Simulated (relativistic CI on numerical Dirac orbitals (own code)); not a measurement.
## Electric-dipole transitions in Es30+

Method of calculation: Dirac-Coulomb-Breit CI, orbitals from a KLI potential per configuration, model QED (radiative potential, 1s self-energy scaled to tabulated hydrogen-like ionisation energies), unscaled Slater integrals (own radial code, finite nucleus).

Configurations in the expansion (outside the closed core [Kr] 4d10): 4f14 5s2 5p6 5d, 4f14 5s2 5p6 5f, 4f14 5s2 5p5 5d2, 4f14 5s2 5p6 5g, 4f14 5s2 5p6 6s, 4f14 5s 5p6 5d2, 4f14 5s2 5p5 5d 5f, 4f14 5s2 5p6 6p, 4f14 5s2 5p5 5d 5g, 4f14 5s 5p6 5d 5f, 4f14 5s2 5p6 6d, 4f14 5s2 5p5 5d 6s, 4f14 5s 5p6 5d 5g, 4f14 5s2 5p6 6f, 4f14 5s2 5p6 7s, 4f14 5s2 5p5 5d 6p, 4f14 5s2 5p6 7p, 4f14 5s2 5p6 6g, 4f13 5s2 5p6 5d2, 4f14 5p6 5d3, 4f14 5p5 5d4, 4f14 5p5 5d3 5f, 4f14 5p6 5d 5f2, 4f14 5p6 5f3, 4f14 5p5 5d2 5f2, 4f14 5p6 5f2 5g, 4f14 5p6 5f2 6s, 4f14 5p5 5d 5f3, 4f14 5s 5p6 5f2, 4f14 5s 5p5 5f3. Double excitations out of closed p, d and f shells are left out; levels of such configurations are missing from the list, as are those of other unlisted configurations, and high levels can miss mixing partners. These lack a partner that the ground configuration has and come out too high: 4f14 5s2 5p5 5d 5g, 4f14 5s2 5p5 5d 6s, 4f14 5s2 5p5 5d 6p, 4f13 5s2 5p6 5d2, 4f14 5s2 5p6 6p.

```
λ vac (Å)                           Lower                             Upper   A (s⁻¹)        gf  Branching (%)
   37.457      4f14 5s2 5p6 5d 2D_3/2 [1]  4f14 5s2 5p5 5d 6s 2F°_5/2 [124]  1.48e+12  1.87e+00           99.9
   37.726      4f14 5s2 5p6 5d 2D_5/2 [2]  4f14 5s2 5p5 5d 6s 2F°_7/2 [144]  1.41e+12  2.40e+00          100.0
   49.902      4f14 5s2 5p6 5d 2D_3/2 [1]     4f14 5s2 5p5 5d2 2D°_3/2 [39]  4.06e+12  6.06e+00           99.3
   50.301      4f14 5s2 5p6 5d 2D_5/2 [2]     4f14 5s2 5p5 5d2 2P°_3/2 [46]  3.15e+12  4.77e+00           99.8
   50.422      4f14 5s2 5p6 5d 2D_3/2 [1]     4f14 5s2 5p5 5d2 2P°_1/2 [37]  3.72e+12  2.83e+00           99.9
   50.544      4f14 5s2 5p6 5d 2D_5/2 [2]     4f14 5s2 5p5 5d2 2F°_7/2 [45]  2.97e+12  9.09e+00          100.0
   50.697      4f14 5s2 5p6 5d 2D_5/2 [2]     4f14 5s2 5p5 5d2 2D°_5/2 [44]  3.57e+12  8.25e+00          100.0
   52.412    4f14 5s2 5p6 5f 2F°_7/2 [33]   4f14 5s2 5p5 5d 5f 2G_9/2 [200]  1.85e+12  7.61e+00           73.8
   53.237      4f14 5s2 5p6 5d 2D_3/2 [1]     4f14 5s2 5p5 5d2 4G°_5/2 [35]  1.20e+12  3.05e+00           99.9
   59.667    4f14 5s2 5p5 5d2 4D°_3/2 [3]      4f14 5s 5p6 5d2 4F_3/2 [115]  1.28e+12  2.74e+00           37.3
   59.828    4f14 5s2 5p5 5d2 4D°_1/2 [4]      4f14 5s 5p6 5d2 4F_3/2 [115]  1.15e+12  2.47e+00           33.5
   60.187    4f14 5s2 5p5 5d2 4F°_5/2 [5]      4f14 5s 5p6 5d2 4F_5/2 [117]  8.59e+11  2.80e+00           33.7
   60.467  4f14 5s2 5p5 5d2 2H°_11/2 [13]      4f14 5s 5p6 5d2 2G_9/2 [145]  8.97e+11  4.91e+00           34.8
   60.535    4f14 5s2 5p5 5d2 2G°_7/2 [6]      4f14 5s 5p6 5d2 4F_5/2 [117]  1.09e+12  3.60e+00           42.8
   66.042  4f14 5s2 5p5 5d2 2H°_11/2 [13]  4f14 5s2 5p5 5d 5f 2I_13/2 [123]  5.01e+11  4.59e+00           25.5
   66.448   4f14 5s2 5p5 5d2 2G°_9/2 [19]  4f14 5s2 5p5 5d 5f 2H_11/2 [131]  6.83e+11  5.43e+00           32.7
   67.279      4f14 5s2 5p6 5d 2D_3/2 [1]      4f14 5s2 5p6 5f 2F°_5/2 [32]  1.51e+12  6.13e+00           79.5
   67.947    4f14 5s2 5p5 5d2 2G°_7/2 [6]    4f14 5s2 5p5 5d 5f 2G_9/2 [74]  5.13e+11  3.55e+00           52.2
   67.959    4f14 5s2 5p5 5d2 4F°_5/2 [5]    4f14 5s2 5p5 5d 5f 4G_7/2 [72]  1.23e+12  6.79e+00           75.4
   68.512    4f14 5s2 5p5 5d2 2G°_7/2 [6]    4f14 5s2 5p5 5d 5f 2H_9/2 [71]  9.67e+11  6.80e+00           81.5
   68.652   4f14 5s2 5p5 5d2 2H°_9/2 [43]  4f14 5s2 5p5 5d 5f 2H_11/2 [220]  1.47e+12  1.24e+01           87.9
   69.081      4f14 5s2 5p6 5d 2D_3/2 [1]     4f14 5s2 5p5 5d2 2D°_5/2 [31]  6.20e+11  2.66e+00           37.4
   69.115  4f14 5s2 5p5 5d2 2H°_11/2 [13]  4f14 5s2 5p5 5d 5f 4H_13/2 [102]  6.59e+11  6.61e+00           90.4
   69.231    4f14 5s2 5p5 5d2 4G°_9/2 [9]   4f14 5s2 5p5 5d 5f 4H_11/2 [93]  9.16e+11  7.90e+00           82.3
   69.241   4f14 5s2 5p5 5d2 2G°_7/2 [14]   4f14 5s2 5p5 5d 5f 2H_9/2 [103]  1.01e+12  7.27e+00           74.1
   69.403   4f14 5s2 5p5 5d2 2G°_9/2 [19]  4f14 5s2 5p5 5d 5f 4G_11/2 [111]  1.15e+12  9.96e+00           71.1
   69.412    4f14 5s2 5p5 5d2 4D°_3/2 [3]    4f14 5s2 5p5 5d 5f 4F_5/2 [62]  9.36e+11  4.06e+00           88.6
   69.522  4f14 5s2 5p5 5d2 2H°_11/2 [13]   4f14 5s2 5p5 5d 5f 4H_13/2 [97]  7.30e+11  7.40e+00           80.3
   69.579    4f14 5s2 5p5 5d2 2P°_3/2 [7]    4f14 5s2 5p5 5d 5f 4D_5/2 [77]  8.28e+11  3.60e+00           74.0
   70.254   4f14 5s2 5p5 5d2 2F°_7/2 [16]   4f14 5s2 5p5 5d 5f 2G_9/2 [104]  7.02e+11  5.19e+00           59.4
   70.292   4f14 5s2 5p5 5d2 4D°_7/2 [10]    4f14 5s2 5p5 5d 5f 4G_9/2 [89]  5.51e+11  4.08e+00           58.9
   70.593   4f14 5s2 5p5 5d2 2F°_7/2 [47]   4f14 5s2 5p5 5d 5f 2G_9/2 [245]  1.71e+12  1.28e+01           54.8
   71.642   4f14 5s2 5p5 5d2 2G°_9/2 [25]  4f14 5s2 5p5 5d 5f 2H_11/2 [131]  1.27e+12  1.18e+01           61.0
   72.108  4f14 5s2 5p5 5d2 4G°_11/2 [22]  4f14 5s2 5p5 5d 5f 2I_13/2 [123]  1.47e+12  1.60e+01           74.5
   72.439   4f14 5s2 5p5 5d2 2G°_9/2 [48]  4f14 5s2 5p5 5d 5f 2I_11/2 [240]  1.50e+12  1.41e+01           77.2
   74.070      4f14 5s2 5p6 5d 2D_5/2 [2]      4f14 5s2 5p6 5f 2F°_7/2 [33]  1.20e+12  7.93e+00          100.0
   74.890      4f14 5s2 5p6 5d 2D_5/2 [2]      4f14 5s2 5p6 5f 2F°_5/2 [32]  3.90e+11  1.97e+00           20.5
   76.381    4f14 5s2 5p5 5d2 4G°_9/2 [9]   4f14 5s2 5p5 5d 5f 2H_11/2 [67]  4.03e+11  4.23e+00           74.5
   76.687      4f14 5s2 5p6 5d 2D_3/2 [1]     4f14 5s2 5p5 5d2 2P°_1/2 [26]  9.03e+11  1.59e+00          100.0
   76.874   4f14 5s2 5p5 5d2 4D°_7/2 [10]    4f14 5s2 5p5 5d 5f 4G_9/2 [65]  3.76e+11  3.33e+00           69.5
   77.130      4f14 5s2 5p6 5d 2D_5/2 [2]     4f14 5s2 5p5 5d2 2D°_5/2 [31]  1.04e+12  5.57e+00           62.6
   77.466      4f14 5s2 5p6 5d 2D_5/2 [2]     4f14 5s2 5p5 5d2 2P°_3/2 [30]  1.03e+12  3.69e+00           99.8
   77.756    4f14 5s2 5p6 5f 2F°_7/2 [33]   4f14 5s2 5p5 5d 5f 2H_9/2 [139]  1.83e+12  1.66e+01           81.8
   78.876      4f14 5s2 5p6 5d 2D_3/2 [1]     4f14 5s2 5p5 5d2 2D°_3/2 [21]  9.25e+11  3.45e+00           99.7
   80.824      4f14 5s2 5p6 5d 2D_3/2 [1]     4f14 5s2 5p5 5d2 2F°_5/2 [20]  3.58e+11  2.11e+00          100.0
```

Terms are leading LS components. Brackets give the number of a level in order of energy, since labels repeat. The list gives strong lines, with weight on those to low levels, without lines whose two gauges differ by over a factor of 2.5, among the lowest 400 of 7616 levels, so that lines to higher ones, which can be the strongest, are missing. Levels whose partners in the same complex of configurations lie outside the list can be far off, and so can their lines. Rates are taken at the computed energies, electric ones in the length gauge.

At this charge energies of transitions that change n are usually good to better than 1 %, and those within a shell (Δn = 0) to a few per cent.

LS names give the leading component of a level, which can be under half, so a name can repeat, a term be missing and a line seem to break the LS rules.

Run time: the run behind this needed 18 s on one thread of Intel Xeon Platinum 8488C (Sapphire Rapids). The host was shared with other jobs, which can slow a run.
